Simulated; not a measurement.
Computed with an electronic-structure code on PBE0-D4/def2-TZVP structures; ΔE is electronic, products minus reactants. CBS: MP2 limit from def2 TZ/QZ plus the TZ coupled-cluster correction, frozen cores. DFT in def2-TZVPP. Elements past krypton have def2 core potentials. For Ge, Sn outer-core shells are correlated without core-valence functions, which leaves a few kJ/mol of doubt a bond. Scalar relativity is left out up to krypton.

Reaction (formal exchange of groups at a C–Sn bond): `N#[C][SnH2][Cl]` + `[F][GeH2][Cl]` → `N#[C][GeH]([F])[Cl]` + `[Cl][SnH3]`

```
level  ΔE (eV)
 BLYP     0.13
 PBE0     0.11
```

Question: What does CCSD(T)/CBS give? (An estimate is asked.)

Answer: Computed: +0.17 eV. The listed levels differ from it by -0.04, -0.06 eV.

Largest T1 diagnostic among the species: 0.013.

At CCSD(T), def2-SVP lies −0.08 eV from the extrapolated value and def2-TZVPP −0.06 eV. Leaving LDA and LC-ωPBE aside and taking each functional with its dispersion term where it has one, the values, not all of them listed here, spread over 0.05 eV, from B97M-V to BHLYP-D4. LDA lies −0.04 eV from PBE without D4.

CCSD(T)/CBS has its own doubt, a few kJ/mol and more with outer-core shells, so smaller differences from it don't rank the levels.

Wall times of runs on species here (5 to 6 atoms): BHLYP-D4/def2-TZVPP single point (4 runs), 1.1 to 2.5 s each; PBE0-D4/def2-TZVP vibrational analysis (4 runs), 15 to 75 s each. They ran on 2 to 4 threads of Arm Neoverse V1 (where recorded). Some hosts were shared with other jobs. The program was a development build.
